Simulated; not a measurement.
Species: neutral bohrium. Configuration: [Rn] 5f14 6d3 7s2 7p2 (not the ground configuration).

Method: scalar-relativistic Kohn-Sham, PBE, spin-unpolarised, spherical densities, point nucleus; computed with a radial shooting solver on a logarithmic mesh with Libxc functionals.

Energy parts (hartree):
total: -41568.8028
kinetic: 53655.8621
electron-nucleus: -109579.4059
Hartree: 14980.8121
exchange-correlation: -626.0712

Orbitals (lengths in bohr, moments of r in powers of bohr; <r^-3> diverges for s and p1/2; r(max) is where P^2 peaks):
1s: occ. 2; eigenvalue (hartree) -6276.863; <1/r> 169.8; r(max) 0.005884; <r> 0.01062
2s: occ. 2; eigenvalue (hartree) -1249.945; <1/r> 39.96; r(max) 0.03729; <r> 0.04463
2p: occ. 6; eigenvalue (hartree) -963.3090; <1/r> 29.46; <r^-3> 93470; r(max) 0.03390; <r> 0.04412
3s: occ. 2; eigenvalue (hartree) -330.4922; <1/r> 14.35; r(max) 0.1073; <r> 0.1161
3p: occ. 6; eigenvalue (hartree) -253.5993; <1/r> 11.50; <r^-3> 24120; r(max) 0.1147; <r> 0.1247
3d: occ. 10; eigenvalue (hartree) -203.3795; <1/r> 10.43; <r^-3> 2256; r(max) 0.09468; <r> 0.1146
4s: occ. 2; eigenvalue (hartree) -91.90078; <1/r> 6.273; r(max) 0.2379; <r> 0.2482
4p: occ. 6; eigenvalue (hartree) -67.02708; <1/r> 5.191; <r^-3> 6852; r(max) 0.2632; <r> 0.2758
4d: occ. 10; eigenvalue (hartree) -47.89143; <1/r> 4.661; <r^-3> 600.3; r(max) 0.2657; <r> 0.2847
4f: occ. 14; eigenvalue (hartree) -29.44537; <1/r> 4.313; <r^-3> 140.3; r(max) 0.2251; <r> 0.2720
5s: occ. 2; eigenvalue (hartree) -22.73934; <1/r> 2.942; r(max) 0.4777; <r> 0.4952
5p: occ. 6; eigenvalue (hartree) -14.60811; <1/r> 2.432; <r^-3> 1877; r(max) 0.5431; <r> 0.5697
5d: occ. 10; eigenvalue (hartree) -7.81537; <1/r> 2.063; <r^-3> 142.0; r(max) 0.6003; <r> 0.6491
5f: occ. 14; eigenvalue (hartree) -1.59061; <1/r> 1.577; <r^-3> 21.56; r(max) 0.6860; <r> 0.8284
6s: occ. 2; eigenvalue (hartree) -3.87479; <1/r> 1.290; r(max) 0.9716; <r> 1.047
6p: occ. 6; eigenvalue (hartree) -1.85322; <1/r> 0.9877; <r^-3> 328.9; r(max) 1.185; <r> 1.319
6d: occ. 3; eigenvalue (hartree) -0.34820; <1/r> 0.6410; <r^-3> 12.64; r(max) 1.608; <r> 2.003
7s: occ. 2; eigenvalue (hartree) -0.40487; <1/r> 0.4749; r(max) 2.324; <r> 2.667
7p: occ. 2; eigenvalue (hartree) -0.11234; <1/r> 0.3060; <r^-3> 25.98; r(max) 3.358; <r> 4.087

The highest occupied level is 7p at -3.057 eV. Summed over all electrons, <r^2> = 104.5 bohr^2, which gives a Langevin (diamagnetic) susceptibility term of -82.8 x 10^-6 cm^3/mol. The density falls to 0.001 e/bohr^3 at r = 5.24 bohr.

Run time: the calculation behind this needed 0.29 s (wall time) on one thread (processor not recorded).
